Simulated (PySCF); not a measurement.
Order these species by their calculated properties.

Each SMILES stands for a single optimised conformer of the isolated species, non-relativistic unless stated. Electronic properties by PySCF.

Dipoles, sizes and rotational constants follow the conformer. The torsions of the flexible species, by atom-mapped SMILES:
- `[CH2:1]=[C:2]([F:3])[CH2:4][Si@:5]([CH3:6])([SiH3:7])[CH2:8][F:9]`: C1–C2–C4–Si5 107°, C2–C4–Si5–C6 79°, C4–Si5–C8–F9 71°
- `[CH3:1]/[C:2]([F:3])=[C:4](\[CH2:5][F:6])[SiH2:7][CH2:8][SiH3:9]`: C2–C4–C5–F6 146°, C2–C4–Si7–C8 -82°, C4–Si7–C8–Si9 -179°
- `[CH3:1][SiH2:2]/[CH:3]=[C:4](\[C:5]#[N:6])[O:7][SiH3:8]`: C1–Si2–C3–C4 -70°, C3–C4–O7–Si8 177°
- `[F:1][CH2:2]/[CH:3]=[C:4]1\[CH:5]=[CH:6][CH2:7][O:8]1`: F1–C2–C3–C4 0°
- `[CH3:1][C:2]([CH3:3])=[CH:4]/[C:5]([F:6])=[CH:7]/[F:8]`: C2–C4–C5–F6 3°
- `[CH3:1]/[C:2]([CH:3][CH2:4][F:5])=[CH:6]/[SiH2:7][Cl:8]`: C1–C2–C3–C4 0°, C2–C3–C4–F5 179°, C2–C6–Si7–Cl8 179°
- `[CH2:1]=[C:2]1[CH2:3][C@@H:4]([CH2:5][F:6])[C@@H:7]1[F:8]`: C3–C4–C5–F6 50°
- `[CH3:1][S@:2](=[O:3])/[C:4]([F:5])=[CH:6]\[Cl:7]`: C1–S2–C4–F5 59°
- `[CH2:1]=[CH:2][C:3](=[CH2:4])[Si@@H:5]([NH2:6])[PH2:7]`: C1–C2–C3–C4 -174°, C2–C3–Si5–N6 64°, H–N6–Si5–C3 165°, H–N6–Si5–C3 -51°, H–P7–Si5–C3 -80°, H–P7–Si5–C3 -172°

The conformers of `C[C@@]1(F)CCC=C(F)C1`, `C[C@@H]1CN[Si@@](O)(C[SiH3])N1`, `CN[Si@@H]1CC[Si@H](OC)N1`, `CCC[Si@@H]1NC[Si@H](O)N1` and `F[C@@H]1CC=C[C@@H](F)C1` aren't listed.

Question: Rank by HOMO–LUMO gap, highest first (PBE0/pcSseg-1 at GFN2-xTB geometries).
A. `C[C@@H]1CN[Si@@](O)(C[SiH3])N1`
B. `C=C(F)C[Si@](C)([SiH3])CF`
C. `C[C@@]1(F)CCC=C(F)C1`
D. `CN[Si@@H]1CC[Si@H](OC)N1`
E. `CCC[Si@@H]1NC[Si@H](O)N1`

Answer: C (7.69 eV), D (7.58 eV), E (7.34 eV), A (7.23 eV), B (7.08 eV).

Q: Give the two extremes of that set in kcal/mol.

A: `C=C(F)C[Si@](C)([SiH3])CF`: 163 kcal/mol; `C[C@@]1(F)CCC=C(F)C1`: 177 kcal/mol.

Question: Rank by HOMO energy, highest first (PBE0/pcSseg-1 at GFN2-xTB geometries).
A. `F[C@@H]1CC=C[C@@H](F)C1`
B. `CN[Si@@H]1CC[Si@H](OC)N1`
C. `C/C(F)=C(\CF)[SiH2]C[SiH3]`
D. `C[C@@]1(F)CCC=C(F)C1`

Answer: B (-6.46 eV), D (-7.17 eV), C (-7.30 eV), A (-7.92 eV).

Q: By how much do the two ends of that ranking differ?

A: By 1.46 eV, between `CN[Si@@H]1CC[Si@H](OC)N1` and `F[C@@H]1CC=C[C@@H](F)C1`.

Question: Rank by smallest rotational constant, highest first (GFN2-xTB).
A. `C=C1C[C@@H](CF)[C@@H]1F`
B. `FC/C=C1\C=CCO1`
C. `C/C([CH]CF)=C/[SiH2]Cl` [radical]
D. `C=C(F)C[Si@](C)([SiH3])CF`
E. `C[SiH2]/C=C(\C#N)O[SiH3]`
F. `CC(C)=C/C(F)=C/F`

Answer: A (1.212 GHz), B (1.076 GHz), F (0.859 GHz), D (0.687 GHz), E (0.618 GHz), C (0.442 GHz).

Question: Rank by static isotropic polarisability, highest first (CAM-B3LYP/def2-SVPD at GFN2-xTB geometries).
A. `CC1=C(Cl)C=NN1[SiH3]`
B. `C1=C/C(OC1)=C\CF`
C. `C(C([Si@H](P)N)=C)=C`
D. `C[S@](=O)/C(F)=C\Cl`

Answer: C (110.0 au), A (97.4 au), B (78.6 au), D (76.6 au).

Q: By how much do the two ends of that ranking differ?

A: By 33.4 au, between `C=CC(=C)[Si@@H](N)P` and `C[S@](=O)/C(F)=C\Cl`.

Question: Rank by lowest triplet excitation (Tamm–Dancoff), lowest first (TDA CAM-B3LYP/def2-SVPD at GFN2-xTB geometries).
A. `Cc1c(Cl)cnn1[SiH3]`
B. `C[S@](=O)/C(F)=C\Cl`
C. `FC/C=C1\C=CCO1`
D. `C=CC(=C)[Si@@H](N)P`

Answer: C (3.09 eV), D (3.29 eV), B (3.92 eV), A (4.39 eV).

Q: Give the two extremes of that set in kJ/mol.

A: `FC/C=C1\C=CCO1`: 298 kJ/mol; `Cc1c(Cl)cnn1[SiH3]`: 424 kJ/mol.

Question: Rank by dipole moment, highest first (CAM-B3LYP/def2-SVPD at GFN2-xTB geometries).
A. `CC1=C(Cl)C=NN1[SiH3]`
B. `C[S@](=O)/C(F)=C\Cl`
C. `FC/C=C1\C=CCO1`
D. `C=CC(=C)[Si@@H](N)P`

Answer: B (3.73 D), A (2.79 D), D (1.67 D), C (1.11 D).

Q: Give the two extremes of that set in atomic units.

A: `FC/C=C1\C=CCO1`: 0.44 au; `C[S@](=O)/C(F)=C\Cl`: 1.47 au.

Cost: 15 timed runs behind this (inputs of 11 to 23 atoms) took 25 s to 2.5 min of wall time each (median 98 s), on one thread of Arm Neoverse N1 or Arm Neoverse V1 (where recorded). For example: PBE0/pcSseg-1 NMR shielding (7 runs, 16 to 23 atoms), 42 s to 1.7 min each; TDDFT CAM-B3LYP/def2-SVPD (4 runs, 11 to 17 atoms), 25 s to 2 min each; TDDFT B3LYP/def2-SVPD (3 runs, 16 to 17 atoms), 84 s to 1.7 min each. The times give a sense of scale, and aren't a controlled comparison. Some hosts were shared with other jobs.
